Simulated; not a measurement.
Effect of the nuclear size on neutral californium, [Rn] 5f10 7s2. All-electron calculation, Dirac Kohn-Sham, exchange-only LDA, spin-unpolarised, spherical densities, finite nucleus; open shells are shared between the two j in proportion to 2j + 1; Fermi nuclear charge, rms radius 5.84 fm. Program: a radial shooting solver on a logarithmic mesh with Libxc functionals. The rms radius is varied about that value; shifts are against it.

| rms radius (fm) | total energy shift (eV) | density at nucleus (e/bohr^3) | 1s1/2 shift (meV) | 2s1/2 shift (meV) | 6s1/2 shift (meV) | 7s1/2 shift (meV) | 5f7/2 shift (meV) | 7p1/2 (empty) shift (meV) |
|---|---|---|---|---|---|---|---|---|
| 5.0955 | -157 | 1.119e+07 | -59400 | -10700 | -35.3 | -1.49 | 4.89 | 0.915 |
| 5.4812 | -76.7 | 1.067e+07 | -29100 | -5240 | -17.3 | -0.729 | 2.40 | 0.449 |
| 5.8435 | 0 | 1.023e+07 | 0.000 | 0.000 | 0.000 | 0.000 | 0.000 | 0.000 |
| 6.3051 | 100 | 9.73e+06 | 38000 | 6840 | 22.6 | 0.951 | -3.13 | -0.585 |
| 6.5856 | 162 | 9.455e+06 | 61600 | 11100 | 36.6 | 1.54 | -5.07 | -0.948 |

Slopes of the eigenvalues against <r^2> in GHz/fm^2, as finite differences over the two radii next to the reference (eigenvalue slopes, not the field-shift constants of lines): 1s1/2 1670000, 2s1/2 301000, 6s1/2 994, 7s1/2 41.8, 5f7/2 -138, 7p1/2 (empty) -25.7.

Timing: 5 timed runs behind this took 0.29 s of wall time each, on one thread (processor not recorded).
